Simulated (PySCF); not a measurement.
Do core-level shifts follow atomic charges?

Species: C5H12GeOS.
Atom-mapped SMILES: `[GeH3:1][O:2][C@@H:3]1[CH2:4][CH2:5][CH2:6][CH2:7][S:8]1`

Binding energies: delta-SCF UKS SCAN, pcX-2 on the ionised atom, pcseg-1 elsewhere, spin-free X2C (PySCF 2.14.0). Charges: PBE0/pcSseg-1 ground-state density, for the ionised atom.

```json
{"atom": "C4", "environment": "ring CH2 carbon", "C 1s (eV)": "290.40", "Mulliken (e)": "-0.160", "IAO (e)": "-0.261", "Hirshfeld (e)": "-0.083", "ESP (e)": "-0.152"}
{"atom": "C6", "environment": "ring CH2 carbon", "C 1s (eV)": "290.62", "Mulliken (e)": "-0.214", "IAO (e)": "-0.254", "Hirshfeld (e)": "-0.072", "ESP (e)": "+0.036"}
{"atom": "C5", "environment": "ring CH2 carbon", "C 1s (eV)": "290.64", "Mulliken (e)": "-0.237", "IAO (e)": "-0.254", "Hirshfeld (e)": "-0.066", "ESP (e)": "-0.023"}
{"atom": "C7", "environment": "sp3 carbon bound to sulfur", "C 1s (eV)": "291.03", "Mulliken (e)": "-0.335", "IAO (e)": "-0.337", "Hirshfeld (e)": "-0.072", "ESP (e)": "-0.208"}
{"atom": "C3", "environment": "sp3 carbon bound to oxygen", "C 1s (eV)": "292.27", "Mulliken (e)": "+0.009", "IAO (e)": "+0.038", "Hirshfeld (e)": "+0.033", "ESP (e)": "+0.156"}
```

Problem. Give the correlation coefficient and slope of binding energy on charge for each scheme.

Solution. Hirshfeld: r = 0.97, slope 15.1 eV per e; IAO: r = 0.86, slope 4.5 eV per e; Mulliken: r = 0.68, slope 4.0 eV per e; ESP: r = 0.63, slope 3.2 eV per e. Hirshfeld charges have the highest r, on only 5 points.

Problem. The point-charge model writes a binding energy as kq + V + constant, with V the potential of the other atoms' charges at the site. What does it give with the Mulliken charges?

Solution. V = Σ 14.40 eV Å × q/r over all other atoms: +0.61 eV at C4, +1.24 eV at C6, +1.79 eV at C5, +3.10 eV at C7, -3.77 eV at C3. Fitting binding energy − V to q gives k = 24.3 eV per e and leaves an rms residual of 0.88 eV, against 0.49 eV for the fit on q alone. The model has no term for differences in relaxation between sites.

One conformer (not necessarily the lowest) at the PBE0-D3(BJ)/def2-SVP geometry, without solvent, vibrations or thermal averaging.

Of two timed runs behind this (inputs of 20 atoms), the shorter needed 1.7 min of wall time and the longer 5.5 min, on one thread of Arm Neoverse N1. Among them: PBE0/pcSseg-1 NMR shielding, 1.7 min. The hosts were shared, so the times are rough.
